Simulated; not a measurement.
Reaction (ligand exchange at a Ge–Br bond): `[F][Ge]([F])([F])[Br]` + `CC(=O)O` → `CC(=O)[O][Ge]([F])([F])[F]` + HBr

Program: an electronic-structure code. Geometries: PBE0-D4/def2-TZVP. ΔE: electronic, gas phase. CBS: MP2 limit from def2 TZ/QZ plus the TZ coupled-cluster correction, frozen cores. For Br, Ge outer-core shells are correlated without core-valence functions, which leaves a few kJ/mol of doubt a bond. Scalar relativity is left out up to krypton. One conformer a species, not always the lowest. Close contacts that the SMILES don't draw, and that count in the energies: Ge···O 2.15 Å in `CC(=O)[O][Ge]([F])([F])[F]`.

`[F][Ge]([F])([F])[Br]`:

Z-matrix (Å, degrees):
```
Ge
F 1 1.701
F 1 1.701 2 107.2
Br 1 2.237 2 111.7 3 122.6
F 1 1.701 2 107.2 3 -114.8
```

`CC(=O)O`:

```xyz
8

C     0.640    0.287   -0.656
C    -0.551   -0.115    0.154
O    -1.690   -0.127   -0.224
O    -0.201   -0.477    1.403
H     1.152    1.121   -0.172
H     1.348   -0.542   -0.708
H     0.322    0.572   -1.655
H    -1.020   -0.720    1.858
```

`CC(=O)[O][Ge]([F])([F])[F]`:

Cartesian coordinates in Å:
```
C -0.330 -1.186 -1.579
C -0.188 -0.239 -0.451
O -0.909 0.740 -0.239
O 0.773 -0.425 0.415
Ge 0.365 1.043 1.471
F 0.738 2.587 0.856
F -1.021 0.949 2.457
F 1.617 0.817 2.616
H 0.594 -1.189 -2.159
H -1.172 -0.904 -2.205
H -0.468 -2.194 -1.183
```

HBr:

Z-matrix (Å, degrees):
```
Br
H 1 1.420
```

| level | ΔE (kJ/mol) |
| --- | --- |
| CCSD/def2-SVP | 39.5 |
| SCS-MP2/def2-QZVPP | 38.2 |

What does CCSD(T)/CBS give? (Estimate.)

Computed: +36.8 kJ/mol. The listed levels differ from it by 2.7, 1.4 kJ/mol.

Largest T1 diagnostic among the species: 0.015.

Leaving LDA and LC-ωPBE aside and taking each functional with its dispersion term where it has one, the values, not all of them listed here, spread over 11.7 kJ/mol, from B97M-V to BHLYP-D4. LDA lies −17.8 kJ/mol from PBE without D4. In def2-TZVPP, CCSD(T) changes the Hartree–Fock value by −24.4 kJ/mol (the triples alone add −4.3 kJ/mol) and MP2 changes it by −20.6 kJ/mol. The D4 term adds −4.5 kJ/mol with B3LYP and −2.8 kJ/mol with PBE0; it sums over pairs of atoms, weighted by their polarisabilities, and B3LYP, whose exchange is more repulsive, gets the larger term.

B3LYP here is the variant with VWN-RPA as its local correlation; programs differ in this.

CCSD(T)/CBS has its own doubt, a few kJ/mol and more with outer-core shells, so smaller differences from it don't rank the levels.

Wall-clock times of runs on species here (2 to 11 atoms): PBE0-D4/def2-TZVPP single point (4 runs), 0.5 to 7 s each on 2 to 4 threads, plus one NVIDIA H100 GPU for one of the runs; CCSD(T)/def2-SVP single point (4 runs), 0.45 to 8.5 s each on 2 to 4 threads, plus one NVIDIA H100 GPU for one of the runs; MP2/def2-QZVPP single point (3 runs), 8.5 to 14 s each on 2 to 4 threads, plus one NVIDIA H100 GPU for one of the runs; PBE0-D4/def2-TZVP vibrational analysis (4 runs), 3.5 s to 2.4 min each on 2 to 4 threads, plus one NVIDIA H100 GPU for one of the runs. They ran on AMD EPYC 7R13 or Arm Neoverse V1 (where recorded). Some hosts and some GPUs were shared, so the times are rough. The program was a development build.
